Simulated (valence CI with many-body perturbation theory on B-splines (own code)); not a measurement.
## Db23+: calculated level list

Method: configuration interaction combined with many-body perturbation theory (CI+MBPT): four valence electrons over a frozen Dirac-Fock core [Xe] 4f14 5d10, a basis of 7 s, 7 p, 7 d, 7 f, 4 g, 2 h functions for each j, with the one-electron correlation potential Σ1 (screened to all orders), the two-electron term Σ2, the three-electron term Σ3, Breit, model QED; selected single and double excitations, second order for the rest, scaled by the run's own slope (own B-spline code, finite nucleus).

No measured levels were compared; by estimate terms of the open shell hold to a few per cent of their energy, and close levels can change places; configurations with another count of f electrons can be misplaced by thousands of cm⁻¹. The start configuration was taken from a lighter ion of the sequence.

Levels 46 to 90 of 200, with energies above the lowest level, (5f5/2^2 6s^2) J=4. "Leading %" is the weight of the configuration and term that name the level; weights of strongly mixed levels are sums over their largest components and can fall short. In the jj column 3d3/2^4 stands for four electrons in 3d with j = 3/2.

```csv
No.,Configuration,Term,J,E (cm⁻¹),Leading %,g,Leading jj
46,5f3 6s,3I°,6,154640,45,1.006,5f5/2 5f7/2^2 6s (84 %)
47,5f3 6s,3H°,4,154970,44,0.974,5f5/2^2 5f7/2 6s (81 %)
48,5f3 6s,3H°,5,157780,41,1.148,5f5/2 5f7/2^2 6s (89 %)
49,5f3 6s,5F°,4,159960,31,1.148,5f5/2 5f7/2^2 6s (85 %)
50,5f3 6s,5I°,8,159990,43,1.115,5f5/2 5f7/2^2 6s (50 %)
51,5f3 6s,3H°,6,164800,52,1.118,5f5/2 5f7/2^2 6s (87 %)
52,5f3 6s,3D°,2,165760,32,1.325,5f5/2 5f7/2^2 6s (75 %)
53,5f3 6s,3D°,3,165850,35,1.117,5f5/2 5f7/2^2 6s (91 %)
54,5f3 6s,5D°,4,167650,46,1.255,5f5/2 5f7/2^2 6s (67 %)
55,5f4,5I,4,170020,54,0.723,5f5/2^4 (85 %)
56,5f3 6s,5D°,4,170510,32,1.167,5f5/2 5f7/2^2 6s (74 %)
57,5f3 6s,1H°,5,170670,38,1.033,5f5/2 5f7/2^2 6s (88 %)
58,5f3 6s,3I°,7,171150,50,1.024,5f5/2 5f7/2^2 6s (91 %)
59,5f3 6s,3S°,1,171830,37,1.211,5f5/2 5f7/2^2 6s (94 %)
60,5f3 6s,3P°,0,173980,67,,5f5/2 5f7/2^2 6s (99 %)
61,5f3 6s,5G°,6,174930,36,1.169,5f5/2 5f7/2^2 6s (87 %)
62,5f3 6s,3F°,3,175320,46,1.174,5f5/2 5f7/2^2 6s (95 %)
63,5f3 6s,1H°,5,176300,30,1.114,5f5/2 5f7/2^2 6s (65 %)
64,5f3 6s,1D°,2,180230,37,1.095,5f5/2 5f7/2^2 6s (89 %)
65,5f3 6s,3D°,1,181570,31,1.105,5f5/2 5f7/2^2 6s (95 %)
66,5f3 6s,3I°,7,181770,85,1.121,5f5/2 5f7/2^2 6s (98 %)
67,5f3 6s,3G°,4,182280,35,1.019,5f5/2 5f7/2^2 6s (90 %)
68,5f3 6s,3L°,9,184170,100,1.109,5f5/2 5f7/2^2 6s (100 %)
69,5f3 6s,3D°,2,184240,36,1.182,5f5/2 5f7/2^2 6s (95 %)
70,5f3 6s,3D°,3,187200,40,1.176,5f5/2^2 5f7/2 6s (47 %)
71,5f3 6s,3G°,5,187750,40,1.040,5f5/2 5f7/2^2 6s (94 %)
72,5f4,3F,2,188020,34,0.865,5f5/2^4 (95 %)
73,5f3 6s,1I°,6,189270,61,1.018,5f5/2 5f7/2^2 6s (90 %)
74,5f3 6s,3L°,8,190910,47,1.042,5f5/2 5f7/2^2 6s (77 %)
75,5f3 6s,3F°,3,192170,42,1.123,5f5/2 5f7/2^2 6s (81 %)
76,5f3 6s,3D°,1,192340,75,0.751,5f5/2 5f7/2^2 6s (87 %)
77,5f3 6s,3F°,2,195330,44,0.883,5f5/2 5f7/2^2 6s (89 %)
78,5f4,5I,5,198030,78,0.930,5f5/2^3 5f7/2 (91 %)
79,5f3 6s,3G°,5,198470,70,1.187,5f7/2^3 6s (54 %)
80,5f3 6s,1L°,8,200330,50,1.073,5f7/2^3 6s (53 %)
81,5f3 6s,3G°,4,202490,55,1.120,5f5/2 5f7/2^2 6s (56 %)
82,5f3 6s,3G°,3,207190,52,0.961,5f5/2 5f7/2^2 6s (71 %)
83,5f3 6s,3F°,4,207870,61,1.173,5f5/2 5f7/2^2 6s (73 %)
84,5f3 6s,1K°,7,208100,36,1.038,5f7/2^3 6s (90 %)
85,5f4,5I,4,210490,27,0.981,5f5/2^3 5f7/2 (83 %)
86,5f3 6s,1G°,4,211430,42,1.093,5f7/2^3 6s (49 %)
87,5f4,5F,1,211990,66,0.209,5f5/2^3 5f7/2 (96 %)
88,5f4,5I,6,212180,51,0.998,5f5/2^3 5f7/2 (76 %)
89,5f3 6s,3G°,5,212540,61,1.148,5f5/2 5f7/2^2 6s (57 %)
90,5f3 6s,3H°,6,214550,53,1.148,5f7/2^3 6s (82 %)
```

Where two levels of one J and parity lie close, their mixing, g and order are uncertain.

The run behind this took 5.2 min (wall time) on one thread of Intel Xeon at 2.3 GHz. The host was shared with other jobs, which can slow a run.
